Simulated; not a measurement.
Results of a calculation; reference values are marked as such.
All-electron atom: Pu+ in [Rn] 5f6 7s1. Level of theory: scalar-relativistic Kohn-Sham, r2SCAN, spin-polarised, spherical densities, finite nucleus; open shells are filled with parallel spins first (spin-orbit coupling, left out, can overturn this in heavy ions); meta-GGA in the generalised Kohn-Sham scheme; Fermi nuclear charge, rms radius 5.8948 fm (a radial shooting solver on a logarithmic mesh with Libxc functionals).

Local quantities along the radius. ELF = 1/(1 + alpha^2) is the electron localisation function; alpha = (tau - tau_W)/tau_unif compares the Pauli kinetic energy density with that of the uniform gas (summed over spins). tau is taken from the large components.

r (bohr),ELF,alpha
0.001661,0.999,0.02789
0.001965,0.999,0.03169
0.002306,0.999,0.03641
0.002706,0.998,0.04266
0.003176,0.997,0.05109
0.003756,0.996,0.06344
0.004408,0.994,0.08026
0.005173,0.989,0.1048
0.00612,0.980,0.1440
0.007181,0.961,0.2024
0.008427,0.920,0.2944
0.009969,0.832,0.4491
0.0117,0.687,0.6749
0.01373,0.511,0.9776
0.01624,0.375,1.291
0.01906,0.335,1.408
0.02236,0.388,1.256
0.02646,0.521,0.9579
0.03105,0.657,0.7226
0.03643,0.735,0.6006
0.0431,0.734,0.6021
0.05058,0.641,0.7486
0.05935,0.473,1.056
0.07021,0.354,1.352
0.08239,0.397,1.233
0.09669,0.560,0.8870
0.1135,0.688,0.6737
0.1342,0.683,0.6818
0.1575,0.513,0.9747
0.1848,0.322,1.450
0.2187,0.374,1.294
0.2566,0.597,0.8221
0.3011,0.714,0.6337
0.3562,0.665,0.7091
0.418,0.463,1.076
0.4905,0.303,1.516
0.5803,0.422,1.171
0.6809,0.619,0.7841
0.7991,0.630,0.7668
0.9453,0.505,0.9894
1.109,0.414,1.189
1.302,0.449,1.107
1.54,0.546,0.9109
1.807,0.567,0.8748
2.121,0.473,1.056
2.509,0.298,1.536
2.944,0.185,2.100
3.455,0.191,2.059
4.054,0.324,1.443
4.796,0.499,1.002
5.628,0.555,0.8960
6.604,0.472,1.057
7.813,0.242,1.768
9.168,0.054,4.173
10.76,0.005,13.53

On this mesh the ELF has minima near r = 0.019, 0.070, 0.18, 0.49, 1.1, 2.9 bohr, which separate the shells, and maxima near 0.036 (0.73), 0.11 (0.69), 0.30 (0.71), 0.80 (0.63), 1.8 (0.57), 5.6 (0.55).

Self-consistent cycle (total energy in hartree, residual of the potential): 1: -29541.53002, 1e+01; 2: -29550.47561, 6e+00; 3: -29552.35554, 1e+00; 4: -29552.56219, 3e-01; 5: -29552.60410, 3e-01; 6: -29552.63837, 4e-02; 7: -29552.64063, 2e-03; 8: -29552.64070, 5e-04; 9: -29552.64072, 5e-04; 10: -29552.64071, 1e-05; 11: -29552.64071, 8e-06.

The run behind this took 0.3 s of wall time on one thread (processor not recorded).
